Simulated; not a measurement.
Polarisabilities and homonuclear dispersion coefficients (atomic units). Code: a radial shooting solver on a logarithmic mesh with Libxc functionals. Model: non-relativistic Kohn-Sham, LB94 model potential, spin-unpolarised, spherical densities, point nucleus. Response by self-consistent Sternheimer equations with the Hartree and adiabatic LDA kernel. For heavy and open-shell atoms this level of theory can miss by tens of per cent. "Uncoupled" leaves out the induced potential. Quadrupole and octupole values are given only where no p, d or f shell is open. The Sternheimer factor gamma scales a distant field gradient at the nucleus by 1 - gamma.

| species | configuration | alpha1 (bohr^3) | alpha1, uncoupled | alpha2 (bohr^5) | alpha3 (bohr^7) | C6 | C8 | Sternheimer gamma | recommended alpha1 |
|---|---|---|---|---|---|---|---|---|---|
| Xe+ | [Kr] 4d10 5s2 5p5 | 18.17 | 30.78 | - | - | 157.4 | - | - | - |
| Ne+ | [He] 2s2 2p5 | 1.324 | 1.572 | - | - | 2.294 | - | - | - |
| B | [He] 2s2 2p1 | 21.01 | 33.34 | - | - | 98.65 | - | - | 20.5 +/- 0.1 |
| Se | [Ar] 3d10 4s2 4p4 | 24.88 | 37.63 | - | - | 202.0 | - | - | 28.9 +/- 1 |
| Si2+ | [Ne] 3s2 | 10.75 | 18.34 | 32.88 | 161.1 | 35.09 | 677.7 | -0.731 | - |
| Fe2+ | [Ar] 3d6 | 3.426 | 4.307 | - | - | 9.969 | - | - | - |

Recommended values: Schwerdtfeger and Nagle, table of static dipole polarisabilities (2023 update), measured or computed.

Beside tabulated values, note that relativity, absent from the non-relativistic runs, is large for the heavy elements, and spin-unpolarised runs miss the spin-polarisation part of the exchange energy of open shells.

Time and hardware: 6 timed runs behind this took 0.13 to 3.1 s of wall time each (median 0.22 s), on one thread (processor not recorded).
